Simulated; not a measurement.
Coupled-cluster diagnostics for Mg3N2⁺.

Geometry of the doublet (PBE-D4/def2-SVP):

| atom | x (Å) | y (Å) | z (Å) |
| --- | --- | --- | --- |
| Mg1 | -0.5314 | 0.2173 | 1.4096 |
| Mg2 | -0.6065 | 1.9337 | -1.7708 |
| Mg3 | 0.8263 | -1.1529 | -0.5519 |
| N4 | 0.4828 | -1.5501 | 1.4170 |
| N5 | -0.1712 | 0.5519 | -0.5040 |

Correlated methods freeze 5 core orbitals; core or outer-core shells of Mg are correlated, in sets that lack core-valence functions. In CCSD on the charge 1 doublet the largest single amplitude is 0.17, so its Hartree–Fock determinant may place the open shell otherwise than the density functionals do. The geometry of the doublet was relaxed on an unsound state (⟨S²⟩ 1.25, where a pure state has 0.75). Another isomer (doublet) lies 1.65 eV lower at PBE0-D4/def2-TZVP; other spin states weren't run for this one.

Q: Estimate the CCSD(T) correlation energy, the shares of MP2 and (T), T1 and the reference's ⟨S²⟩ for: charge 1, doublet, own geometry in def2-SVP; and the rough time on 4 threads of Arm Neoverse V2 on a shared host.

A: 
```tsv
state	basis	correlation (eV)	MP2 share (%)	(T) share (%)	T1	⟨S²⟩ (pure)	wall time	remarks
charge 1, doublet, own geometry	def2-SVP	-10.720	90.0	5.0	0.036	1.85 (0.75)	22 s	spin-contaminated (⟨S²⟩ 1.85)
```
Customary marks for T1 are 0.02 (closed shells), 0.045 (open shells) and about 0.05 (3d metals). T1 exceeds 0.02 in 1 of 1 rows and 0.045 in 0; the higher it lies, the less the single-reference result can be trusted.
